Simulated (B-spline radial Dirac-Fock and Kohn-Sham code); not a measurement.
# Two-hole binding energies of At⁺

System: At⁺ in the configuration [Xe] 4f14 5d10 6s2 6p4.

Level of theory: relaxed Dirac-Fock hole states (ΔSCF) with Breit and QED corrections and a finite nucleus; a radial B-spline solver. U is the two-hole binding energy less the two single-hole energies, the effective repulsion of the holes after relaxation. Each two-hole energy is an average over J within one jj subconfiguration.

| holes | E(a) (eV) | E(b) (eV) | E(ab) (eV) | U (eV) |
| --- | --- | --- | --- | --- |
| 2s⁻¹ 2p1/2⁻¹ | 17505.1 | 16794.3 | 34565.2 | 265.9 |
| 2p1/2⁻² | 16794.3 | 16794.3 | 33952.0 | 363.4 |
| 2p1/2⁻¹ 2p3/2⁻¹ | 16794.3 | 14224.3 | 31314.8 | 296.2 |
| 2p3/2⁻² | 14224.3 | 14224.3 | 28727.3 | 278.6 |
| 2s⁻¹ 3p3/2⁻¹ | 17505.1 | 3433.3 | 21043.9 | 105.5 |
| 2p1/2⁻¹ 3p3/2⁻¹ | 16794.3 | 3433.3 | 20339.1 | 111.5 |
| 2p3/2⁻¹ 3p1/2⁻¹ | 14224.3 | 4018.4 | 18362.9 | 120.1 |
| 3p1/2⁻² | 4018.4 | 4018.4 | 8126.8 | 90.0 |
| 3p1/2⁻¹ 3p3/2⁻¹ | 4018.4 | 3433.3 | ? | ? |
| 3p3/2⁻² | 3433.3 | 3433.3 | 6941.3 | 74.7 |
| 3d3/2⁻² | 2920.6 | 2920.6 | 5931.2 | 90.0 |
| 3d3/2⁻¹ 3d5/2⁻¹ | 2920.6 | 2799.5 | 5809.9 | 89.7 |
| 4f5/2⁻² | 223.0 | 223.0 | 479.1 | 33.1 |
| 5p1/2⁻² | 164.2 | 164.2 | 348.8 | 20.3 |

Question: Give the missing two-hole energy and U.

Answer: E(ab) = 7528.3 eV and U = 76.6 eV.

Values without a named source are computed, but for edge energies of neutral atoms, which are taken from tables.
